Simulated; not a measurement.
`C[CH2][Mg][CH3]` + `N=[CH][AlH][NH2]` → `C[CH2][Mg][NH2]` + `[CH3][AlH][CH]=N`  (redistribution)

Gas-phase electronic energies from the program, PBE0-D4/def2-TZVP geometries. CCSD(T)/CBS adds triple-zeta CCSD(T) − MP2 to the extrapolated MP2 energy (def2 sets, frozen cores). Functionals use def2-TZVPP. For Mg outer-core shells are correlated without core-valence functions, which leaves a few kJ/mol of doubt a bond. Each species was taken in one conformer, which may not be the lowest.

```tsv
species	PBE0-D4 energy (Eh)
`C[CH2][Mg][CH3]`	-318.97816
`N=[CH][AlH][NH2]`	-392.83005
`C[CH2][Mg][NH2]`	-335.04632
`[CH3][AlH][CH]=N`	-376.75227
```

Question: Work out ΔE.

Answer: ΔE = (-335.04632) + (-376.75227) − (-318.97816) − (-392.83005) = 0.00962 Eh = +25.3 kJ/mol. CCSD(T)/CBS gives +27.1 kJ/mol.

Largest T1 diagnostic among the species: 0.012.

At CCSD(T), def2-SVP lies −5.1 kJ/mol from the extrapolated value and def2-TZVPP −0.6 kJ/mol. Leaving LDA and LC-ωPBE aside and taking each functional with its dispersion term where it has one, the values, not all of them listed here, spread over 4.8 kJ/mol, from ωB97X-V to B97M-V.

Wall-clock times of runs on species here (9 to 12 atoms): PBE0-D4/def2-TZVPP single point (4 runs), 1.9 to 2.6 s each; PBE0-D4/def2-TZVP vibrational analysis (4 runs), 86 s to 2 min each. They ran on 2 to 4 threads of Arm Neoverse V2. The hosts were shared, so the times are rough. The program was a development build.
